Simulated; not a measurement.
```yaml
crystal:
  periodic: [false, false, false]
  atoms:
    - {symbol: B, position_ang: [-1.060014, 2.010078, 1.104138]}
    - {symbol: C, position_ang: [-1.071600, 0.751432, 0.200212]}
    - {symbol: C, position_ang: [0.223094, -0.009490, 0.062035]}
    - {symbol: O, position_ang: [0.029524, -1.118468, -0.778735]}
    - {symbol: C, position_ang: [1.197562, -1.869406, -0.950153]}
    - {symbol: H, position_ang: [-0.075073, 2.367911, 1.688369]}
    - {symbol: H, position_ang: [-2.062527, 2.652167, 1.233696]}
    - {symbol: H, position_ang: [-1.445225, 1.046202, -0.492131]}
    - {symbol: H, position_ang: [-1.445225, 1.046202, -0.792131]}
    - {symbol: H, position_ang: [1.008448, 0.643303, -0.351706]}
    - {symbol: H, position_ang: [0.577648, -0.343874, 1.050215]}
    - {symbol: H, position_ang: [1.999636, -1.271308, -1.406005]}
    - {symbol: H, position_ang: [1.567143, -2.266405, 0.006216]}
    - {symbol: H, position_ang: [0.961526, -2.704150, -1.610634]}
basis:
  gaussian: {orbitals: cc-pVTZ}
hamiltonian: {xc: {name: B2PLYP}}
output: {forces: true}
```

```sh
$ dft run in.yaml --threads 4 --pin off --events-out ev --progress --plain --max-ram 10444MiB
```

Output, abridged:

```
Functional definition: B2PLYP
1554 factors; integrals over basis functions are off by at most 9.0e-4 eV
mean field evaluation 1: about -5942.9642 eV, gradient 4.7e1 eV
mean field evaluation 2: about -5943.1197 eV, gradient 4.7e1 eV
mean field evaluation 4: about -5948.0385 eV, gradient 6.8e0 eV
mean field evaluation 8: about -5948.1366 eV, gradient 5.4e-1 eV
mean field evaluation 16: about -5948.1372 eV, gradient 2.6e-4 eV
mean field -5948.13722843 eV, -218.5900113525 hartree, gradient 7.4e-6 eV, S^2 0.000000; 0 other end points of the search recorded, 0 dependent functions left out
5 core orbitals not correlated: weight in the atoms' cores, before any rotation towards them, 1.000 or more for the frozen orbitals, at most 0.000 for the correlated occupied ones
reference -5948.13741534 eV, -218.5900182213 hartree; 15, 15 occupied and 256, 256 virtual orbitals, 1554 factors
second order -28.63194363 eV of doubles, -0.00000000 eV of singles
Total energy: -5955.86804012 eV, -218.8741134419 hartree
Atom 0 at    -1.060014     2.010078     1.104138 Å, force    -0.460185    -0.934328    -0.525155 eV/Å
Atom 1 at    -1.071600     0.751432     0.200212 Å, force     9.360421    -4.251212    16.769664 eV/Å
Atom 2 at     0.223094    -0.009490     0.062035 Å, force    -0.108692     0.499021    -0.786834 eV/Å
Atom 3 at     0.029524    -1.118468    -0.778735 Å, force    -0.310245    -0.174759    -0.221826 eV/Å
Atom 4 at     1.197562    -1.869406    -0.950153 Å, force     0.412163    -0.271166    -0.110296 eV/Å
Atom 5 at    -0.075073     2.367911     1.688369 Å, force    -0.233965    -0.524689     0.330249 eV/Å
Atom 6 at    -2.062527     2.652167     1.233696 Å, force     0.200536     0.234776    -0.437773 eV/Å
Atom 7 at    -1.445225     1.046202    -0.492131 Å, force    -9.216079     6.149445   100.439271 eV/Å
Atom 8 at    -1.445225     1.046202    -0.792131 Å, force     0.659579    -0.832083  -115.353130 eV/Å
Atom 9 at     1.008448     0.643303    -0.351706 Å, force     0.203317    -0.289964    -0.044268 eV/Å
Atom 10 at     0.577648    -0.343874     1.050215 Å, force    -0.410651     0.323573    -0.094193 eV/Å
Atom 11 at     1.999636    -1.271308    -1.406005 Å, force    -0.074519    -0.070870     0.051630 eV/Å
Atom 12 at     1.567143    -2.266405     0.006216 Å, force    -0.050969     0.046154    -0.103237 eV/Å
Atom 13 at     0.961526    -2.704150    -1.610634 Å, force     0.029288     0.096102     0.085899 eV/Å
Dipole moment:     0.256711    -0.051184    -0.434815 e Å
```

In this input one atom was put on top of another. The run converged. The result belongs to that input, not to the molecule as meant.
